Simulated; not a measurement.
Effect of the nuclear size on the californium ion Cf3+, [Rn] 5f9. Calculated with a radial shooting solver on a logarithmic mesh with Libxc functionals: Dirac Kohn-Sham, BLYP, spin-unpolarised, spherical densities, finite nucleus; open shells fill j = l - 1/2 first; Fermi nuclear charge, rms radius 5.84 fm. The rms radius is varied about that value; shifts are against it.

rms radius (fm),total energy shift (eV),density at nucleus (e/bohr^3),1s1/2 shift (meV),2s1/2 shift (meV),5p1/2 shift (meV),6s1/2 shift (meV),6p1/2 shift (meV),5f7/2 shift (meV),7s1/2 (empty) shift (meV)
4.9027,-197,1.154e+07,-74500,-13400,-19.5,-48.3,-3.00,3.89,-8.04
5.6331,-45.0,1.053e+07,-17100,-3070,-4.49,-11.0,-0.690,0.891,-1.84
5.8435,0,1.028e+07,0.000,0.000,0.000,0.000,0.000,0.000,0.000
6.0714,49.4,1.002e+07,18700,3370,4.94,12.1,0.759,-0.978,2.02
7.1349,288,9.008e+06,109000,19700,29.0,70.6,4.45,-5.71,11.8

Slopes of the eigenvalues against <r^2> in GHz/fm^2, as finite differences over the two radii next to the reference (eigenvalue slopes, not the field-shift constants of lines): 1s1/2 1690000, 2s1/2 304000, 5p1/2 444, 6s1/2 1090, 6p1/2 68.3, 5f7/2 -88.1, 7s1/2 (empty) 182.

Run times: 5 timed runs behind this needed 0.19 s of wall time each, on one thread (processor not recorded).
